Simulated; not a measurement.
Q: The mean radii <r> (bohr) of the occupied orbitals of an atom or ion are listed with their occupations. Calculated with a radial shooting solver on a logarithmic mesh with Libxc functionals: scalar-relativistic Kohn-Sham, SCAN, spin-polarised, spherical densities, finite nucleus; meta-GGA in the generalised Kohn-Sham scheme; Fermi nuclear charge, rms radius of each element as measured or else 0.836 A^(1/3) + 0.57 fm.

orbital  occ.      <r>
1s          2  0.01473

Name the element and its charge. Open shells, if any, are filled with parallel spins first.

A: Z = 87, francium, charge +85: Fr85+ in [He]. The 1s radius gives Z: for a bare nucleus <r> = (2 gamma + 1)/(2Z) with gamma = sqrt(1 - (Z/c)^2), 0.01463 bohr for Z = 87, and screening makes it slightly larger (0.01473 here). The occupations add up to 2, and the charge is Z minus that.

Time and hardware: the calculation behind this took 0.05 s (wall time) on one thread (processor not recorded).
